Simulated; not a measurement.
`O[SiH2]I` + `F[SiH2]C1C[SiH2]1` → `O[SiH](I)[SiH2]F` + `C1C[SiH2]1`  (redistribution)

Gas-phase electronic energies from the program, PBE0-D4/def2-TZVP geometries. CCSD(T)/CBS is the MP2 limit (def2-TZVPP, def2-QZVPP) plus CCSD(T) − MP2 in def2-TZVPP, frozen cores. Functionals use def2-TZVPP. B3LYP here is the variant with VWN-RPA as its local correlation; programs differ in this. Elements past krypton have def2 core potentials. For I outer-core shells are correlated without core-valence functions, which leaves a few kJ/mol of doubt a bond. One conformer a species, not always the lowest.

(1) Is it downhill or uphill in electronic energy at CCSD(T)/CBS, and by how much? (Estimate.)

(2) What do these levels give: PBE0-D4, B3LYP-D4, PBE, B3LYP, MP2/def2-TZVPP, CCSD/CBS(def2)? (Estimate.)

Largest T1 diagnostic among the species: 0.011.

## Answers

(1) The calculation gave: Uphill: ΔE = +36.7 kJ/mol.

(2) The program gave: PBE0-D4 25.7, B3LYP-D4 28.8, PBE 19.9, B3LYP 28.6, MP2/def2-TZVPP 44.8, CCSD/CBS(def2) 36.8 kJ/mol.

From PBE to PBE0 (25 % exact exchange), in def2-TZVPP and without D4, ΔE moves by +5.7 kJ/mol.

Wall-clock times of runs on species here (6 to 12 atoms): PBE0-D4/def2-TZVPP single point (4 runs), 2.5 to 14 s each; CCSD(T)/def2-TZVPP single point (4 runs), 25 s to 3.9 min each. They ran on 2 to 4 threads of various AMD EPYC, Arm Neoverse and Intel Xeon processors. The hosts were shared, so the times are rough. The program was a development build.
